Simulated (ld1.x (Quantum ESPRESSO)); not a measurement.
## Plane-wave convergence, TM potential for Pt (Z = 78)

platinum, norm-conserving Troullier–Martins (Kleinman–Bylander form), made with ld1.x (Quantum ESPRESSO) 7.5 (LDA (PZ), scalar-relativistic). Core [Kr] 4d10 4f14, reference 5s2 5p6 5d9 6s0 6p1. Waves: 5p (bound): rc 1.65 bohr; 5d (bound): rc 1.55 bohr; 5s (bound): rc 1.15 bohr. Local part: the s channel. Core correction: a·sin(br)/r model core inside 1.18 bohr.

Occupied shells without a wave of their own: 6p. They enter only through the test configuration that unscreens the potential, and ld1.x also counts them in the model core charge.

The pseudo-atom Hamiltonian at the reference potential is diagonalised in spherical Bessel functions j_l(qr) that vanish at 20 bohr, with q² up to the cutoff. All-electron valence levels (Ry): 5p -4.2860, 6p -0.1489, 5d -0.6103, 5s -7.6595, 6s -0.5460.

**Question.** How do the lowest levels (Ry) of each channel move with the cutoff, and are there ghosts?

**Answer.**

```csv
cutoff (Ry),p #1,p #2,d #1,d #2,s #1,s #2,s #3,f #1,Σ f·Δε (mRy)
8,-2.9853,-0.0873,-0.0675,0.0485,-6.4943,-0.4375,-0.0251,0.0904,15084.7
18,-4.2066,-0.1442,-0.4591,0.0350,-6.7345,-0.4662,-0.0282,0.0903,3695.0
30,-4.2743,-0.1503,-0.5931,0.0336,-7.2979,-0.5159,-0.0328,0.0903,950.3
50,-4.2849,-0.1517,-0.6100,0.0335,-7.5972,-0.5619,-0.0371,0.0903,134.3
70,-4.2858,-0.1523,-0.6102,0.0335,-7.6071,-0.5632,-0.0372,0.0903,106.5
110,-4.2860,-0.1524,-0.6103,0.0335,-7.6541,-0.5672,-0.0375,0.0903,11.0
160,-4.2860,-0.1524,-0.6103,0.0335,-7.6575,-0.5679,-0.0376,0.0903,4.2
260,-4.2860,-0.1524,-0.6103,0.0335,-7.6595,-0.5681,-0.0376,0.0903,0.2
400,-4.2860,-0.1524,-0.6103,0.0335,-7.6596,-0.5681,-0.0376,0.0903,0.0
```

Result: no extra level below or beside the all-electron valence levels (p, d, s, f tested); 10 mRy is reached at 120 Ry and 1 mRy at 200 Ry.

ld1.x takes every shell without a wave as core, so the model core holds the 6p electrons as well and exchange and correlation see them twice. This cancels in the reference configuration, but the file is broken for other ones, and its errors say nothing about a proper core correction. Its largest configuration-test error is -625 meV.

Run time: the run behind this took 3.6 s of wall time on one thread (processor not recorded).
